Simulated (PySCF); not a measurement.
# Diatomics of Br with the halogens

PBE0 with triple-zeta basis sets in PySCF, for the lowest determinant that a PBE0 search found; no spin–orbit coupling. De refers to high-spin ground-configuration atoms. A positive dipole means M(−)Br(+).

```json
{"M": "F", "basis": "def2-TZVPP", "state (unpaired electrons)": "singlet (closed shell)", "Re (Å)": "1.753", "ωe (cm⁻¹)": "702", "De (eV)": "2.63", "μ (D)": "1.36"}
{"M": "Cl", "basis": "x2c-TZVPPall", "state (unpaired electrons)": "singlet (closed shell)", "Re (Å)": "2.133", "ωe (cm⁻¹)": "459", "De (eV)": "2.41", "μ (D)": "0.51"}
{"M": "Br", "basis": "def2-TZVPP", "state (unpaired electrons)": "singlet (closed shell)", "Re (Å)": "2.281", "ωe (cm⁻¹)": "336", "De (eV)": "2.26", "μ (D)": "n/a"}
{"M": "I", "basis": "x2c-TZVPPall", "state (unpaired electrons)": "singlet (closed shell)", "Re (Å)": "2.464", "ωe (cm⁻¹)": "280", "De (eV)": "2.17", "μ (D)": "-0.63"}
{"M": "At", "basis": "x2c-TZVPPall", "state (unpaired electrons)": "singlet (closed shell)", "Re (Å)": "2.552", "ωe (cm⁻¹)": "249", "De (eV)": "2.14", "μ (D)": "-1.31"}
```

By what factor does the well depth vary along the series?

At PBE0 it runs from 2.14 eV (AtBr) to 2.63 eV (BrF), a factor of 1.23.

The rows differ in basis set, which adds steps of its own.

Relativity is treated differently too: F no relativity; Cl spin-free X2C; Br no relativity; I spin-free X2C; At spin-free X2C.

Down a group bonds as a rule get longer and wavenumbers fall, partly through the reduced mass; this series shows no clear exception.

These are scalar-relativistic numbers at best; spin–orbit coupling would shift them, the dissociation energy most.
